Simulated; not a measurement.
CH6O4Si can be A, `OC[Si](O)(O)O`, or B, `CO[Si](O)(O)O`.

Program: an electronic-structure code. Geometries: PBE0-D4/def2-TZVP. ΔE: electronic, gas phase. CCSD(T)/CBS is the MP2 limit (def2-TZVPP, def2-QZVPP) plus CCSD(T) − MP2 in def2-TZVPP, frozen cores. DFT in def2-TZVPP. B3LYP here is the variant with VWN-RPA as its local correlation; programs differ in this. Each species was taken in one conformer, which may not be the lowest.

A:

```xyz
12

O     0.549    2.091    0.405
C    -0.441    1.286   -0.223
Si   -0.044   -0.532   -0.062
O    -1.034   -1.294   -1.117
O     1.545   -0.713   -0.432
O    -0.159   -1.147    1.457
H     1.409    1.769    0.118
H    -0.566    1.550   -1.283
H    -1.394    1.522    0.260
H    -0.935   -2.239   -1.238
H     2.082   -1.167    0.220
H    -1.011   -1.125    1.895
```

B:

```xyz
12

C    -0.476   -1.701    0.673
O    -0.855   -0.560   -0.063
Si    0.123    0.714   -0.314
O    -0.816    1.705   -1.209
O     0.650    1.398    1.071
O     1.524    0.310   -1.049
H    -1.320   -2.391    0.688
H    -0.214   -1.443    1.705
H     0.382   -2.205    0.217
H    -0.422    2.539   -1.470
H    -0.024    1.728    1.665
H     1.448   -0.094   -1.914
```

**Question.** Which isomer does CCSD(T)/CBS put lower? Give the gap. (Best estimate.)

**Answer.** The calculation gave: B, by 29.6 kcal/mol.

**Question.** Give E(B) − E(A) in kcal/mol with CCSD/def2-TZVPP, ωB97M-V, r2SCAN-D4, MP2/def2-TZVPP, HF/def2-TZVPP, PBE0-D4, B3LYP. (An estimate is asked.)

**Answer.** Computed: CCSD/def2-TZVPP -30.3, ωB97M-V -28.6, r2SCAN-D4 -29.2, MP2/def2-TZVPP -30.2, HF/def2-TZVPP -34.2, PBE0-D4 -27.4, B3LYP -29.2. None reverses the order clearly.

Largest T1 diagnostic: 0.011.

In def2-TZVPP, CCSD(T) changes the Hartree–Fock value by +4.6 kcal/mol (the triples alone add +0.6 kcal/mol) and MP2 changes it by +4.1 kcal/mol. From PBE to PBE0 (25 % exact exchange), in def2-TZVPP and without D4, E(B) − E(A) moves by −1.8 kcal/mol.

Wall times of runs on species here (12 atoms): PBE0-D4/def2-TZVPP single point (2 runs), 3.4 to 3.7 s each; r2SCAN-D4/def2-TZVPP single point (2 runs), 5.5 to 6 s each; wB97M-V/def2-TZVPP single point (2 runs), 13 to 14 s each; MP2/def2-QZVPP single point (2 runs), 27 to 33 s each; PBE0-D4/def2-TZVP vibrational analysis, 3.2 min; CCSD(T)/def2-TZVPP single point (2 runs), 6 to 6.7 min each. They ran on 4 threads of Arm Neoverse V1 or Arm Neoverse V2. The hosts were shared, and the program was a development build.
